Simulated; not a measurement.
All-electron atom: Ti I in [Ar] 3d2 4s2 (the NIST ground configuration).

Method: non-relativistic Kohn-Sham, PW91, spin-polarised, spherical densities, point nucleus; open shells are filled with parallel spins first; computed with a radial shooting solver on a logarithmic mesh with Libxc functionals.

Energy parts (hartree):
total: -849.36794
kinetic: 848.57279
electron-nucleus: -2011.63657
Hartree: 355.66662
exchange-correlation: -41.97078

Orbitals (lengths in bohr, moments of r in powers of bohr):
orbital  occ.  eigenvalue (hartree)      <r^4>     <r^2>
1s up       1             -177.7817  0.0001118  0.006608
1s down     1             -177.7820  0.0001118  0.006608
2s up       1             -19.51574    0.02837    0.1270
2s down     1             -19.49519    0.02826    0.1268
2p up       3             -16.30440    0.02244    0.1044
2p down     3             -16.28869    0.02233    0.1042
3s up       1              -2.29469      2.289     1.187
3s down     1              -2.23071      2.299     1.188
3p up       3              -1.45012      3.434     1.396
3p down     3              -1.38669      3.483     1.401
3d up       2              -0.18570      31.49     3.303
3d down     0              -0.13044      49.34     3.913
4s up       1              -0.17164      325.5     13.93
4s down     1              -0.15319      393.6     15.24
4p up       0              -0.05941       1293     26.84
4p down     0              -0.05112       1689     30.53

The highest occupied level is 4s down at -4.168 eV. The electron density at the nucleus is 7143 e/bohr^3. Virial ratio -V/T = 2.00094.

The calculation behind this needed 0.15 s of wall time on one thread of AMD EPYC 7R43. The host was shared, so the time is rough.
